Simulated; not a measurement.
Eu19+, configuration [Kr] 4d6 5d2 (not the ground configuration).

Method: Dirac Kohn-Sham, BLYP, spin-unpolarised, spherical densities, finite nucleus; open shells fill j = l - 1/2 first; Fermi nuclear charge, rms radius 5.1115 fm; computed with a radial shooting solver on a logarithmic mesh with Libxc functionals.

Energy parts (Ry):
total: -21397.3756
kinetic: 23293.9887
electron-nucleus: -50806.4790
Hartree: 6562.6105
exchange-correlation: -447.4958

Orbitals (lengths in bohr, moments of r in powers of bohr; <r^-3> diverges for s and p1/2):
orbital  occ.  eigenvalue (Ry)      <r>  <1/r>  <r^-3>      <r^4>
1s1/2       2        -3590.307  0.02232  70.22       -  1.226e-06
2s1/2       2        -621.9439  0.09459  16.72       -  0.0001953
2p1/2       2        -592.1062  0.07906  16.70       -  0.0001212
2p3/2       4        -544.4643  0.08579  14.82    9388  0.0001576
3s1/2       2        -166.8109   0.2484  6.107       -   0.007523
3p1/2       2        -153.9594   0.2380  6.023       -   0.006844
3p3/2       4        -144.1755   0.2507  5.550    1991   0.008307
3d3/2       4        -121.9828   0.2224  5.424   333.4   0.006008
3d5/2       6        -119.8506   0.2263  5.306   297.7   0.006376
4s1/2       2        -60.75285   0.5378  2.697       -     0.1495
4p1/2       2        -55.62328   0.5432  2.613       -     0.1606
4p3/2       4        -53.10164   0.5657  2.462   519.6     0.1878
4d3/2       4        -44.56596   0.5742  2.310   80.10     0.2138
4d5/2       2        -44.06038   0.5809  2.274   71.18     0.2232
5d3/2       2        -23.37065    1.135  1.202   27.32      2.900
5d5/2       0        -23.19777    1.144  1.189   24.36      2.991

The highest occupied level is 5d3/2 at -317.97 eV. The density falls to 0.001 e/bohr^3 at r = 2.17 bohr. Summed over all electrons, <r^2> = 9.181 bohr^2, which gives a Langevin (diamagnetic) susceptibility term of -7.27 x 10^-6 cm^3/mol.

The run behind this took 0.15 s of wall time on one thread (processor not recorded).
